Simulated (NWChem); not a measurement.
```json
[
 {"": "A", "SMILES": "C1=N[SiH2]O[SiH2]1", "formula": "CH5NOSi2", "geometry optimised at": "PBE0/def2-SVP"},
 {"": "B", "SMILES": "C1[Si@H]([SiH2]N=1)O", "formula": "CH5NOSi2", "geometry optimised at": "PBE0/def2-SVP"},
 {"": "C", "SMILES": "[SiH3]C1O[SiH2]N=1", "formula": "CH5NOSi2", "geometry optimised at": "PBE0/def2-SVP"},
 {"": "D", "SMILES": "[CH]F", "formula": "CHF, singlet", "geometry optimised at": "PBE0-D3(BJ)/def2-TZVP"}
]
```

Rank by solvation free energy in water, lowest first, as NWChem gives it at PBE0/def2-SVP with SMD on gas-phase geometries. Flexible species stand in one conformer each, which need not be the lowest.

B (-4.4 kcal/mol), C (-2.1 kcal/mol), A (-0.8 kcal/mol), D (0.9 kcal/mol)
